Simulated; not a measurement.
Coulomb parameter of the 6d shell of neutral hassium in the model configuration [Rn] 5f14 6d6.5 7s1.5, as a second difference U = [E(n + 0.5) + E(n - 0.5) - 2 E(n)] / (0.5)^2 with all orbitals relaxed. "Bare": the charge of the atom changes with n. "Screened": the 7s shell takes up the change at fixed total charge, which measures U(6d,6d) + U(7s,7s) - 2 U(6d,7s). All-electron calculation, scalar-relativistic Kohn-Sham, PBE, spin-unpolarised, spherical densities, point nucleus. Program: a radial shooting solver on a logarithmic mesh with Libxc functionals.

case                   configuration  E - E(n) (eV)
start          [Rn] 5f14 6d6.5 7s1.5          0.000
bare +0.5        [Rn] 5f14 6d7 7s1.5         -1.417
bare -0.5        [Rn] 5f14 6d6 7s1.5          3.408
screened +0.5      [Rn] 5f14 6d7 7s1          1.441
screened -0.5      [Rn] 5f14 6d6 7s2         -1.364

U(bare) = 7.960 eV, U(screened by 7s) = 0.308 eV, against the Slater integral F0(6d,6d) = 11.712 eV with frozen orbitals. The step up makes a negative ion, whose loosely bound charge lowers the bare value.

Timing: 5 timed runs behind this needed 0.23 s of wall time each, on one thread (processor not recorded).
